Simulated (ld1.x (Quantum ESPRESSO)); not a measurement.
## Pseudopotential generation for Sr (Z = 38): PAW, LDA (PZ), fully relativistic.

ld1.x (Quantum ESPRESSO) 7.5 was run on this input:

```
&input
   title='Sr', zed=38., rel=2, dft='PZ', iswitch=3,
   config='[Kr] 4d0 5s2 5p0', rel_dist='average',
   nld=5, rlderiv=4.25, eminld=-4.0, emaxld=5.0, deld=0.02
 /
 &inputp
   pseudotype=3, lpaw=.true., tm=.true., lloc=-1, rcloc=2.60,
   nlcc=.false.,
   which_augfun='PSQ', rmatch_augfun_nc=.true.,
   file_pseudopw='Sr.UPF', file_wfcaegen='ae.wfc', file_wfcncgen='nc.wfc', file_beta='beta', file_chi='chi', file_wfcusgen='us.wfc'
 /
6
5S  1  0   2.00   0.00  2.50  3.45  0.0
5S  1  0   0.00   3.80  2.50  3.45  0.0
4P  2  1   6.00   0.00  2.10  2.30  0.0
5P  3  1   0.00   0.00  2.10  2.30  0.0
4D  3  2   0.00   0.00  2.85  3.90  0.0
4D  3  2   0.00   1.45  2.85  3.90  0.0
 &test
   configts(1)='4p6 4d0 5s2 5p0'
 /
```

Command:

```bash
ld1.x < Sr.in > Sr.out
```

Resulting log (shortened: banner, matrices, multipoles, cross overlaps and the repeated all-electron block are left out):

```
[... start of the log left out ...]

     ------------------- End of pseudopotential generation -------------------

     Computing logarithmic derivative in   4.23627

       Warning: n=1, l=0 expected 0 nodes, found 1
       Setting wfc to zero for this iteration
       (This warning will only be printed once per wavefunction)

       Zero norm: self consistency problem; state:  5 (l=  0, j=0.5)

       Warning: n=2, l=1 expected 0 nodes, found 1
       Setting wfc to zero for this iteration
       (This warning will only be printed once per wavefunction)

       Zero norm: self consistency problem; state:  5 (l=  0, j=0.5)
       Zero norm: self consistency problem; state:  1 (l=  1, j=0.5)
       Zero norm: self consistency problem; state:  2 (l=  1, j=1.5)
       Zero norm: self consistency problem; state:  5 (l=  0, j=0.5)
       Zero norm: self consistency problem; state:  1 (l=  1, j=0.5)
       Zero norm: self consistency problem; state:  2 (l=  1, j=1.5)
       Zero norm: self consistency problem; state:  5 (l=  0, j=0.5)
       Zero norm: self consistency problem; state:  1 (l=  1, j=0.5)
       Zero norm: self consistency problem; state:  2 (l=  1, j=1.5)
       Zero norm: self consistency problem; state:  5 (l=  0, j=0.5)
       Zero norm: self consistency problem; state:  1 (l=  1, j=0.5)
       Zero norm: self consistency problem; state:  2 (l=  1, j=1.5)
       Zero norm: self consistency problem; state:  5 (l=  0, j=0.5)

 %%%%%%%%%%%%%%%%%%%%%%%%%%%%%%%%%%%%%%%%%%%%%%%%%%%%%%%%%%%%%%%%%%%%%%%%%%%%%%
     Error in routine run_pseudo (1):
     Errors in PS-KS equation
 %%%%%%%%%%%%%%%%%%%%%%%%%%%%%%%%%%%%%%%%%%%%%%%%%%%%%%%%%%%%%%%%%%%%%%%%%%%%%%

     stopping ...
```

The run stopped because the pseudo-atom solver did not find the valence states with the expected number of nodes, which is the usual sign of a ghost state.

The run took about 1.2 s on one core of a shared server CPU.
